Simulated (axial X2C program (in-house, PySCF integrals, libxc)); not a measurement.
**Which molecule has these constants?**

Computed with an axial X2C code built on PySCF integrals, spin-free (one-electron X2C) or two-component (2c: spin–orbit coupling with atomic mean-field Coulomb and Gaunt terms, which also bring small scalar terms), in Dyall basis sets with cores contracted in-house; open shells are unrestricted.

A two-component PBE0 calculation in a Dyall 3-zeta basis gave Re = 2.797 Å, ωe = 285.6 cm⁻¹, De = 0.80 eV, Ω = 5/2.

**Question.** Which molecule is it?
A. LiRe⁺
B. LiBh⁺
C. LiTc⁺
D. LiMn⁺

**Answer.** B. The others have LiRe⁺ 2.834 Å and 275.9 cm⁻¹ (Ω = 5/2); LiTc⁺ 2.819 Å and 281.8 cm⁻¹ (Ω = 5/2); LiMn⁺ 2.880 Å and 258.1 cm⁻¹ (Ω = 5/2).

Each entry is the lowest single determinant of a limited PBE0 search at one distance. De goes to single-determinant-based atoms at the same level (for ions the charge split of lowest energy) and is withheld (n/a) where an atom does not fit its ground term or J level. Main or longest-lived isotopes. One determinant is a doubtful description, or other states lie close, for LiBh⁺, LiRe⁺, LiTc⁺, LiMn⁺; these need not be ground states, and all values refer to the states named. With several unpaired electrons the Ω given is that of one determinant, not necessarily of the lowest component. The functionals have no current term, which raises determinants with orbital currents.

Time and hardware: 4 timed runs behind this (inputs of 2 atoms) took 5.7 to 14 s of wall time each, on one thread of various AMD EPYC, Arm Neoverse and Intel Xeon processors (where recorded). Some hosts were shared with other jobs, which can slow a run.
